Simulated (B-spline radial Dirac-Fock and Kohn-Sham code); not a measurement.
**Scattering functions of Br²⁷⁺**

System: the Br²⁷⁺ ion in the configuration [He] 2s2 2p4.

Method: relativistic Hartree-Fock (Dirac-Fock) wave functions, averaged over the configuration. Computed with a radial atomic solver. f₀ is the Fourier transform of the spherical electron density, S the Waller-Hartree incoherent function, and s = sin θ/λ. The electron scattering factor follows from the Mott-Bethe formula f_e = 0.023934 Å⁻¹·(Z − f₀)/s².

| s (Å⁻¹) | f₀ | S | f_e (Å) |
| --- | --- | --- | --- |
| 0 | 8.000 | 0.000 | – |
| 0.09 | 7.988 | 0.015 | 79.816 |
| 0.11 | 7.982 | 0.023 | 53.442 |
| 0.13 | 7.975 | 0.032 | 38.273 |
| 0.16 | 7.962 | 0.048 | 25.278 |
| 0.2 | 7.941 | 0.075 | 16.191 |
| 0.24 | 7.915 | 0.108 | 11.254 |
| 0.3 | 7.867 | 0.167 | 7.215 |
| 0.37 | 7.800 | 0.253 | 4.755 |
| 0.45 | 7.706 | 0.369 | 3.226 |
| 0.55 | 7.567 | 0.542 | 2.171 |
| 0.68 | 7.351 | 0.806 | 1.431 |
| 0.83 | 7.060 | 1.156 | 0.971 |
| 1.02 | 6.641 | 1.649 | 0.652 |
| 1.26 | 6.057 | 2.309 | 0.436 |
| 1.55 | 5.321 | 3.100 | 0.296 |
| 1.9 | 4.462 | 3.962 | 0.202 |
| 2.33 | 3.540 | 4.813 | 0.139 |
| 2.87 | 2.662 | 5.561 | 0.094 |
| 3.52 | 1.987 | 6.122 | 0.064 |
| 4.33 | 1.538 | 6.552 | 0.043 |
| 5.32 | 1.267 | 6.917 | 0.029 |
| 6.53 | 1.063 | 7.257 | 0.019 |

f₀ starts at the number of electrons, 8, and has fallen to half at s ≈ 2.12 Å⁻¹. The sum of ⟨r²⟩ over the electrons is 0.2022 bohr². For an ion f_e diverges as s goes to zero, because of the net charge.
